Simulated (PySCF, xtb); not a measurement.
## Two isomers of C2H2BGa

We compare I, `[Ga][C]1=CB1`, a singlet, with II, `[Ga][B]1C=C1`, a singlet. Both are isolated molecules in the gas phase, relaxed with B3LYP-D3(BJ)/def2-SVP.

Energies in hartree; the thermal terms are from GFN2-xTB frequencies at re-optimised GFN2-xTB minima (ideal gas, soft modes damped towards free rotors, one conformer each, 298.15 K, 1 atm) and include the zero-point energy:

|  | I | II |
| --- | --- | --- |
| E, CCSD(T)/def2-SVP | −2024.998341 | −2024.983066 |
| E, MP2/def2-SVP | −2024.956774 | −2024.939394 |
| E, MP2/def2-TZVPP | −2025.390552 | −2025.372670 |
| zero-point energy | 0.029893 | 0.031692 |
| H(298 K) − E | 0.036028 | 0.037857 |
| G(298 K) − E | 0.000464 | 0.002504 |

Task: Correct the CCSD(T) difference for the basis set by the MP2 change, then work out ΔE, ΔE₀, ΔH and ΔG for I → II in kJ/mol (1 Eh = 2625.50 kJ/mol) and the equilibrium ratio [II]/[I].

Result: 1. Differences II − I: CCSD(T) +0.015275, MP2 in the small set +0.017380, MP2 in the large set +0.017882 Eh.
2. ΔE = +0.015275 + (+0.017882 − (+0.017380)) = +0.015777 Eh = +41.42 kJ/mol.
3. ΔE₀ = ΔE + ΔZPE = +0.015777 + (+0.001799) Eh = +46.15 kJ/mol.
4. ΔH = ΔE + (+0.001829) Eh = +46.22 kJ/mol.
5. ΔG = ΔE + (+0.002040) Eh = +46.78 kJ/mol, so ΔS = (ΔH − ΔG)/T = −1.9 J/(mol K).
6. kT = 0.9442 mEh, so K = [II]/[I] = exp(−ΔG/kT) = exp(−18.87) ≈ 6.4 × 10^−9.

Structure I is favoured at this temperature. An error of 4 kJ/mol in ΔG would change K by a factor of 5. Mirror images and further conformers aren't counted.

As drawn, II has 1 B–Ga, 1 C–H in place of 1 C–Ga, 1 B–H.

Other levels gave ΔE = +134.1 (GFN2-xTB); +101.7 (HF/STO-3G, GFN2-xTB geometries); +44.9 (r2SCAN-D4/def2-SVP, GFN2-xTB geometries); +45.6 (B3LYP-D3(BJ)/def2-SVP); +42.6 (HF/def2-SVP); +45.6 (MP2/def2-SVP); +40.1 (CCSD(T)/def2-SVP) kJ/mol. The correlated steps freeze 12 core orbitals; the filled d shell of Ga is correlated, in a basis made for valence electrons. Programs: PySCF 2.14.0, xtb 6.7.1.

Wall time of the runs with 6 atoms in the input: PySCF (10 runs), 0.97 to 53 s each. They ran on 2 threads of Intel Xeon Platinum 8259CL (Skylake/Cascade Lake). The times give a sense of scale. The hosts were shared with other jobs, which can slow a run.
